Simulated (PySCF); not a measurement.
A homologous series of growing length: carbosilane methoxy/cyano. Gas-phase values, no solvent. One relaxed conformer stands for each flexible species; it need not be the lowest. Strings in code marks are SMILES.

The S1 excitation (TDA) from two functionals at the same geometries (B3LYP-D3(BJ)/def2-SVP), both in PySCF: PBE-D3(BJ)/def2-TZVP and B3LYP-D3(BJ)/def2-TZVP. B3LYP has the VWN-RPA correlation part, as in Gaussian. Excitations are Tamm–Dancoff values on a coarser integration grid. The basis has no diffuse functions, so Rydberg states are missing or too high.

```
species                               PBE-D3(BJ)/def2-TZVP (eV)
------------------------------------  -------------------------
n = 1 (`CO[SiH2]CC#N`)                                     6.24
n = 2 (`N#CC[SiH2]C[SiH2]OC`)                              5.80
n = 3 (`CO[SiH2]C[SiH2]C[SiH2]CC#N`)                       5.75
```

### Question
What does B3LYP-D3(BJ)/def2-TZVP give for each?

### Answer

- n = 1 (`CO[SiH2]CC#N`): 6.98
- n = 2 (`N#CC[SiH2]C[SiH2]OC`): 6.74
- n = 3 (`CO[SiH2]C[SiH2]C[SiH2]CC#N`): 6.80
Over these rows, drawn at random from the members with no instability flagged (it was tested for open shells, ions and some series alone), PBE minus B3LYP-D3(BJ): mean -0.91 eV, from -1.04 eV to -0.74 eV.
